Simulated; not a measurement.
Reactions of CH$_{5}$O$_{2}$Sc, SMILES `[CH3][Sc]([OH])[OH]`.

Gas-phase electronic energies from the program, PBE0-D4/def2-TZVP geometries. CBS: MP2 limit from def2 TZ/QZ plus the TZ coupled-cluster correction, frozen cores. This one scheme is used for every species. Functionals use def2-TZVPP. For Sc outer-core shells are correlated without core-valence functions, which leaves a few kJ/mol of doubt a bond. Scalar relativity is left out up to krypton. One conformer a species, not always the lowest.

```json
{"reaction": "`[CH3][Sc]([OH])[OH]` + `O[SiH3]` → `[OH][Sc]([OH])[O][SiH3]` + CH₄", "ωB97X-V (eV)": "-2.33", "CCSD(T)/CBS(def2) (eV)": "-2.33"}
{"reaction": "`[CH3][Sc]([OH])[OH]` + H₂O → `[OH][Sc]([OH])[OH]` + CH₄", "ωB97X-V (eV)": "-2.05", "CCSD(T)/CBS(def2) (eV)": "-1.97"}
{"reaction": "`[CH3][Sc]([OH])[OH]` + CH₃OH → `C[O][Sc]([OH])[OH]` + CH₄", "ωB97X-V (eV)": "-2.10", "CCSD(T)/CBS(def2) (eV)": "-2.08"}
{"reaction": "`[CH3][Sc]([OH])[OH]` + NH₃ → `[NH2][Sc]([OH])[OH]` + CH₄", "ωB97X-V (eV)": "-1.32", "CCSD(T)/CBS(def2) (eV)": "-1.29"}
{"reaction": "`[CH3][Sc]([OH])[OH]` + HCl → `[OH][Sc]([OH])[Cl]` + CH₄", "ωB97X-V (eV)": "-2.61", "CCSD(T)/CBS(def2) (eV)": "-2.55"}
{"reaction": "`[CH3][Sc]([OH])[OH]` + H–F → `[OH][Sc]([OH])[F]` + CH₄", "ωB97X-V (eV)": "-2.70", "CCSD(T)/CBS(def2) (eV)": "-2.52"}
```

Largest T1 diagnostic: 0.016, for `[OH][Sc]([OH])[F]`.

Wall times of runs on species here (2 to 10 atoms): PBE0-D4/def2-TZVPP single point (14 runs), 0.15 to 3.2 s each; PBE0-D4/def2-TZVP vibrational analysis (14 runs), 0.8 s to 2.5 min each. They ran on 2 to 4 threads of various AMD EPYC and Arm Neoverse processors (where recorded). Some hosts were shared, and the program was a development build.
